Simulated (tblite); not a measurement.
Record of a relaxation.

Species: C4H14Ge2Si.
Numbering: `[CH2:1]=[C:2]([CH3:3])[Ge@@H:4]([GeH3:5])[CH2:6][SiH3:7]` (hydrogens: H8, H9 on C1; H10, H11, H12 on C3; H13 on Ge4; H14, H15, H16 on Ge5; H17, H18 on C6; H19, H20, H21 on Si7)

Computed with GFN2-xTB (tblite), gas phase: L-BFGS steps from a force-field or distance-geometry start until the largest atomic force falls under 0.01 eV/Å. 5 of its 206 geometries are shown.

Step 0: E = -577.3579 eV, largest atomic force 2.559 eV/Å
```
atom  x, y, z in Å  |  force x, y, z in eV/Å
C1     -0.932   -2.109   -0.295   -0.249   0.719   0.099
C2     -1.225   -0.812   -0.140   -0.682  -1.627   0.533
C3     -2.545   -0.497    0.502   -1.062   0.843  -0.660
Ge4    -0.074    0.620   -0.633   -0.895   1.418  -0.088
Ge5    -0.321    2.486    0.865   -0.161   0.041  -0.523
C6      1.766    0.198   -0.833    1.269   1.058  -1.954
Si7     2.553   -0.856    0.444    1.543  -0.791   1.239
H8     -1.670   -2.848    0.032    0.636   0.023  -0.275
H9      0.013   -2.381   -0.741   -0.255  -0.368   0.053
H10    -2.715    0.606    0.565    0.181  -0.641  -0.050
H11    -2.650   -0.892    1.514    0.100  -0.122  -0.215
H12    -3.373   -0.900   -0.147    0.673   0.274   0.738
H13    -0.594    1.120   -2.005    0.093  -0.087   0.158
H14    -1.462    3.383    0.271    0.561  -0.226   0.556
H15    -0.686    2.072    2.295    0.134   0.396  -0.303
H16     0.986    3.322    0.814   -0.609  -0.176   0.277
H17     2.329    1.184   -0.854   -0.531  -0.921  -0.006
H18     1.926   -0.230   -1.855   -0.001   0.174   0.765
H19     2.055   -2.234    0.521   -0.156   0.144   0.044
H20     3.985   -0.993    0.039   -0.299   0.034   0.053
H21     2.626   -0.221    1.796   -0.290  -0.164  -0.442
```

Step 51: E = -577.8643 eV, largest atomic force 0.065 eV/Å
```
atom  x, y, z in Å  |  force x, y, z in eV/Å
C1     -0.967   -2.105   -0.417    0.006   0.012  -0.010
C2     -1.272   -0.839   -0.179   -0.002   0.001  -0.007
C3     -2.556   -0.451    0.490   -0.032  -0.003   0.022
Ge4    -0.060    0.638   -0.675   -0.006   0.048  -0.027
Ge5    -0.275    2.418    0.925   -0.023  -0.002  -0.061
C6      1.800    0.036   -1.007    0.025   0.004   0.000
Si7     2.631   -0.718    0.524   -0.011  -0.001  -0.004
H8     -1.625   -2.921   -0.155   -0.024   0.004   0.009
H9     -0.040   -2.380   -0.891    0.031  -0.017  -0.014
H10    -2.670    0.634    0.515   -0.012   0.024  -0.004
H11    -2.575   -0.819    1.514    0.004  -0.001   0.039
H12    -3.413   -0.873   -0.031   -0.022  -0.030  -0.027
H13    -0.608    1.210   -1.996    0.030  -0.028   0.038
H14    -1.369    3.379    0.543    0.000   0.011   0.022
H15    -0.648    1.998    2.318    0.018  -0.016   0.016
H16     0.916    3.316    1.110    0.018  -0.046  -0.001
H17     2.376    0.899   -1.341   -0.010  -0.002  -0.018
H18     1.798   -0.680   -1.828    0.016   0.025   0.016
H19     2.109   -2.068    0.749   -0.001   0.011   0.021
H20     4.078   -0.780    0.290   -0.006  -0.001  -0.005
H21     2.360    0.124    1.696    0.001   0.006  -0.006
```

Step 102: E = -577.8987 eV, largest atomic force 0.080 eV/Å
```
atom  x, y, z in Å  |  force x, y, z in eV/Å
C1     -1.035   -2.155   -0.519   -0.011   0.031  -0.017
C2     -1.320   -0.888   -0.263    0.013  -0.017   0.056
C3     -2.594   -0.480    0.412    0.013   0.001   0.014
Ge4    -0.092    0.601   -0.682   -0.059   0.032   0.004
Ge5    -0.190    2.304    1.006    0.042  -0.059  -0.035
C6      1.783    0.053   -1.016    0.048   0.012  -0.024
Si7     2.609   -0.558    0.580   -0.006   0.000  -0.050
H8     -1.723   -2.959   -0.296    0.009   0.017   0.010
H9     -0.098   -2.447   -0.966    0.000   0.022  -0.019
H10    -2.931    0.496    0.058    0.018  -0.015  -0.043
H11    -2.416   -0.396    1.486   -0.011   0.022  -0.002
H12    -3.386   -1.208    0.252   -0.019  -0.037   0.012
H13    -0.651    1.230   -1.966    0.020  -0.005   0.000
H14    -1.197    3.388    0.763   -0.034   0.040  -0.011
H15    -0.479    1.859    2.412   -0.009  -0.042  -0.010
H16     1.113    3.039    1.130    0.004   0.060   0.018
H17     2.322    0.927   -1.385   -0.012  -0.011   0.000
H18     1.826   -0.697   -1.805   -0.020  -0.009   0.054
H19     1.934   -1.775    1.041    0.019   0.001   0.015
H20     4.029   -0.822    0.326   -0.006  -0.023  -0.024
H21     2.488    0.504    1.585    0.003  -0.019   0.050
```

Step 154: E = -577.9286 eV, largest atomic force 0.030 eV/Å
```
atom  x, y, z in Å  |  force x, y, z in eV/Å
C1     -0.998   -2.108   -0.513    0.006  -0.005  -0.007
C2     -1.306   -0.847   -0.258   -0.003  -0.009   0.004
C3     -2.606   -0.456    0.370    0.014  -0.012  -0.001
Ge4    -0.080    0.648   -0.671   -0.008   0.001   0.001
Ge5    -0.205    2.305    1.055    0.002  -0.005   0.009
C6      1.779    0.046   -1.004    0.019  -0.009  -0.004
Si7     2.621   -0.608    0.565   -0.003   0.009   0.005
H8     -1.669   -2.924   -0.286    0.001   0.011   0.000
H9     -0.059   -2.382   -0.967    0.010   0.009   0.012
H10    -3.161    0.196   -0.304   -0.012   0.021  -0.017
H11    -2.423    0.103    1.290    0.004   0.004   0.010
H12    -3.218   -1.326    0.604   -0.006   0.001  -0.004
H13    -0.602    1.292   -1.963   -0.004  -0.002   0.003
H14    -1.315    3.305    0.883    0.001  -0.003   0.010
H15    -0.431    1.751    2.437    0.010   0.010  -0.018
H16     1.026    3.155    1.205   -0.014  -0.005  -0.001
H17     2.348    0.890   -1.396   -0.012   0.008  -0.001
H18     1.776   -0.717   -1.781   -0.006  -0.005  -0.003
H19     1.878   -1.758    1.083   -0.004  -0.021   0.007
H20     3.992   -1.005    0.231    0.004  -0.002  -0.005
H21     2.644    0.457    1.575   -0.001   0.004   0.000
```

Step 205: E = -577.9328 eV, largest atomic force 0.010 eV/Å
```
atom  x, y, z in Å  |  force x, y, z in eV/Å
C1     -0.991   -2.109   -0.420   -0.001  -0.003  -0.001
C2     -1.320   -0.839   -0.252    0.004   0.003   0.002
C3     -2.656   -0.419    0.273    0.001  -0.001   0.000
Ge4    -0.079    0.642   -0.656    0.001  -0.001   0.001
Ge5    -0.184    2.276    1.093    0.008  -0.002  -0.005
C6      1.774    0.029   -1.013   -0.006   0.003   0.000
Si7     2.649   -0.605    0.546   -0.003   0.000   0.001
H8     -1.673   -2.917   -0.195   -0.001  -0.003   0.001
H9     -0.021   -2.398   -0.793    0.001   0.001   0.002
H10    -3.147    0.238   -0.445    0.001   0.004   0.000
H11    -2.526    0.145    1.200   -0.003   0.001  -0.002
H12    -3.300   -1.274    0.469    0.000   0.000   0.000
H13    -0.611    1.304   -1.934    0.002   0.000   0.000
H14    -1.400    3.159    1.061   -0.006   0.001   0.000
H15    -0.201    1.692    2.479   -0.004  -0.001   0.002
H16     0.962    3.247    1.122   -0.002  -0.003   0.003
H17     2.332    0.870   -1.424    0.001   0.000  -0.002
H18     1.754   -0.742   -1.781    0.000   0.000   0.000
H19     1.954   -1.786    1.067    0.002   0.001   0.000
H20     4.029   -0.954    0.196    0.000  -0.001  -0.002
H21     2.646    0.455    1.562    0.002   0.001  -0.002
```

Problem. Summarise the path.

Solution. The energy falls by 0.5749 eV from step 0 to step 205; nine tenths of that is first reached at step 71. It falls at every step. The largest force goes from 2.559 to 0.010 eV/Å. Among the bonds Ge4–C6 changes most, from 1.898 to 1.984 Å; the atoms move by 0.556 Å rms after alignment.

Problem. Follow the three bonds and two angles with the largest change from start to end.

Solution. 
```csv
step,E above end (eV),largest force (eV/Å),Ge4–C6 (Å),C2–Ge4 (Å),Ge5–H14 (Å),Ge4–Ge5–H14 (°),H15–Ge5–H16 (°)
0,0.5749,2.559,1.898,1.903,1.568,106.4,112.1
9,0.1296,0.236,1.968,1.967,1.504,113.3,103.8
18,0.1096,0.079,1.988,1.984,1.507,114.7,104.0
27,0.1001,0.112,1.985,1.982,1.505,115.5,104.1
36,0.0850,0.142,1.987,1.981,1.509,113.8,103.8
45,0.0738,0.083,1.985,1.977,1.505,112.5,104.2
53,0.0672,0.052,1.984,1.976,1.506,111.9,104.1
62,0.0618,0.081,1.984,1.974,1.505,113.9,103.7
71,0.0574,0.062,1.986,1.974,1.504,115.6,104.7
80,0.0526,0.047,1.984,1.975,1.504,116.2,103.6
89,0.0464,0.073,1.982,1.975,1.505,115.6,104.3
98,0.0381,0.093,1.986,1.975,1.508,114.5,103.9
107,0.0253,0.118,1.987,1.974,1.510,113.7,103.5
116,0.0119,0.072,1.985,1.979,1.506,114.7,104.0
125,0.0080,0.030,1.983,1.974,1.503,114.7,103.7
134,0.0066,0.029,1.983,1.976,1.503,114.4,103.9
143,0.0054,0.030,1.982,1.975,1.503,114.6,103.7
152,0.0043,0.020,1.984,1.978,1.504,114.7,103.9
160,0.0034,0.022,1.983,1.975,1.503,114.8,103.7
169,0.0024,0.010,1.983,1.975,1.503,115.0,103.9
178,0.0021,0.020,1.982,1.975,1.503,114.9,103.8
187,0.0014,0.021,1.983,1.975,1.503,114.6,104.0
196,0.0006,0.023,1.984,1.976,1.503,114.7,103.8
205,0.0000,0.010,1.984,1.975,1.503,114.8,104.0
```

What follows is the cost of the whole relaxation. Time: 2.3 s. Hardware: an Arm Neoverse V1 with one thread, no GPU, shared host with 32 logical CPUs at a one-minute load of 27.
